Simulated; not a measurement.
The gradient vanishes at this geometry of H6NSi2 (charge -1), reached from a start meant as [H6NSi2]−.

```xyz
9

Si     0.4313    -0.0982    -1.6569
N      1.5658    -0.2369     0.1209
Si    -1.4110     0.2635    -0.2840
H      2.2921    -0.9305    -0.0040
H      1.9828     0.6532     0.3459
H      0.9380    -0.5181     0.8741
H     -1.1183    -0.3989     1.0766
H     -2.7359    -0.3358    -0.7210
H     -1.9450     1.6017     0.2483
```
Charge -1, spin multiplicity 1.

Problem. Minimum or saddle, according to PBE0/def2-TZVPD, restricted?

Solution. Minimum. Vibrational wavenumbers (cm⁻¹): 101, 202, 221, 349, 408, 482 (the lowest ones). Another start of this set ends 70.0 kcal/mol lower at this level (the intended structure, bonds 6 H–Si, 2 N–Si; Cs).
